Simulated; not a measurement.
CH6FGeNSi (`N[Si]1(F)[CH2][GeH2]1`), relaxed with RKS PBE0-D4/def2-TZVP from a PBE-D4/def2-SVP geometry. The force threshold is 0.005 eV/Å; the program also tests the step.

Total charge 0; spin multiplicity 1.

Start:

```xyz
11

N    -0.334    1.754    0.961
Si   -0.278    0.046    0.766
F    -0.893   -0.827    2.021
C    -0.679   -0.609   -0.927
Ge    1.353   -0.887   -0.562
H    -1.234    2.235    0.870
H     0.252    2.205    1.669
H    -1.226   -1.568   -1.000
H    -0.948    0.086   -1.744
H     2.260   -0.047   -1.493
H     1.728   -2.387   -0.560
```

(1) By how much does the energy fall, and how many steps does the optimiser take? (Estimate.)

(2) Which bonds change most? (Estimate.)

(3) Give the relaxed structure. (Estimate.)

## Answers

(1) The program gave: 7.93 kJ/mol, in 9 steps, 1 of them rejected.

(2) The calculation gave: Si2–F3 from 1.648 to 1.600 Å; N1–Si2 from 1.721 to 1.692 Å; C4–Ge5 from 2.084 to 2.061 Å; Si2–C4 from 1.859 to 1.837 Å.

(3) Computed: 
```xyz
11

N    -0.355    1.713    0.991
Si   -0.271    0.037    0.769
F    -0.862   -0.828    1.979
C    -0.679   -0.598   -0.906
Ge    1.334   -0.880   -0.563
H    -1.206    2.221    0.810
H     0.242    2.192    1.644
H    -1.221   -1.538   -0.988
H    -0.933    0.093   -1.706
H     2.238   -0.048   -1.478
H     1.713   -2.364   -0.552
```

Wall times of runs on this molecule (11 atoms): PBE0-D4/def2-SVP single point, 1.8 s; PBE0-D4/def2-TZVP relaxation, 54 s; PBE0-D4/def2-TZVP vibrational analysis, 3.7 min. They ran on 4 threads of Arm Neoverse V1. The hosts were shared with other jobs. The program was a development build.
